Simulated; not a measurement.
Values are calculated unless marked as measured or tabulated.
Lu7+, 64 electrons, occupied as [Kr] 4d10 4f14 5s2 5p2 (not the ground configuration). Level of theory: Dirac Kohn-Sham, exchange-only LDA, spin-unpolarised, spherical densities, finite nucleus; open shells fill j = l - 1/2 first; Fermi nuclear charge, rms radius 5.37 fm (a radial shooting solver on a logarithmic mesh with Libxc functionals).

Unscreened Slater integrals over Kohn-Sham orbitals (cm^-1). Large and small components are both included. Empty in this configuration: 5p3/2.

integral,value
"F0(4f7/2,4f7/2)",296490
"F2(4f7/2,4f7/2)",141140
"F4(4f7/2,4f7/2)",88548
"F6(4f7/2,4f7/2)",63696
"F0(4f7/2,4f5/2)",298580
"F2(4f7/2,4f5/2)",142160
"F4(4f7/2,4f5/2)",89198
"G2(4f7/2,4f5/2)",141710
"G4(4f7/2,4f5/2)",88927
"G6(4f7/2,4f5/2)",63974
"F0(4f7/2,5p1/2)",194020
"G4(4f7/2,5p1/2)",28005
"F0(4f7/2,5s1/2)",206200
"G3(4f7/2,5s1/2)",36818
"F0(4f7/2,5p3/2)",184620
"F2(4f7/2,5p3/2)",62798
"G2(4f7/2,5p3/2)",29970
"G4(4f7/2,5p3/2)",23975
"F0(4f5/2,4f5/2)",300710
"F2(4f5/2,4f5/2)",143230
"F4(4f5/2,4f5/2)",89879
"F0(4f5/2,5p1/2)",194560
"G2(4f5/2,5p1/2)",34838
"F0(4f5/2,5s1/2)",206840
"G3(4f5/2,5s1/2)",36054
"F0(4f5/2,5p3/2)",185080
"F2(4f5/2,5p3/2)",62212
"G2(4f5/2,5p3/2)",29160
"G4(4f5/2,5p3/2)",23422
"F0(5p1/2,5p1/2)",163220
"F0(5p1/2,5s1/2)",169370
"G1(5p1/2,5s1/2)",117550
"F0(5p1/2,5p3/2)",158130
"G2(5p1/2,5p3/2)",84991
"F0(5s1/2,5s1/2)",176490
"F0(5s1/2,5p3/2)",163520
"G1(5s1/2,5p3/2)",108800
"F0(5p3/2,5p3/2)",153650
"F2(5p3/2,5p3/2)",83911

Run time: the calculation behind this took 0.11 s (wall time) on one thread (processor not recorded).
